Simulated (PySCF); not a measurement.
CH3Zn (SMILES [CH3][Zn+]), charge +1, singlet, at a GFN2-xTB geometry (such geometries of metal compounds can be far from the true shape).

Here is a job for PySCF.
```python
from pyscf import gto, scf, dft

mol = gto.Mole()
mol.atom = '''
    Zn   -0.349147   -0.201436   -0.266296
    C     1.093818    0.631067    0.834259
    H     1.595951   -0.202675    1.333759
    H     0.579404    1.302613    1.527921
    H     1.736138    1.156756    0.121630
'''
mol.basis = '6-31g*'
mol.charge = 1
mol.spin = 0
mol.verbose = 3
mol.build()

mf = dft.RKS(mol)
mf.xc = 'r2scan'
mf.grids.atom_grid = (99, 590)
mf.grids.prune = None
mf.kernel()
```

Question: What does this run give for the total energy, Mulliken (on the basis functions themselves) charges in atom order, nuclear repulsion energy, HOMO-LUMO gap, number of basis functions?

Answer: 
```
Item                                                                                                       Result
------------------------------------------------------------------  ---------------------------------------------
total energy                                                                                        -1818.6054 Eh
Mulliken (on the basis functions themselves) charges in atom order  Zn1 0.91, C2 -0.79, H3 0.29, H4 0.29, H5 0.29
nuclear repulsion energy                                                                               76.1923 Eh
HOMO-LUMO gap                                                                                             3.96 eV
number of basis functions                                                                                      54
```
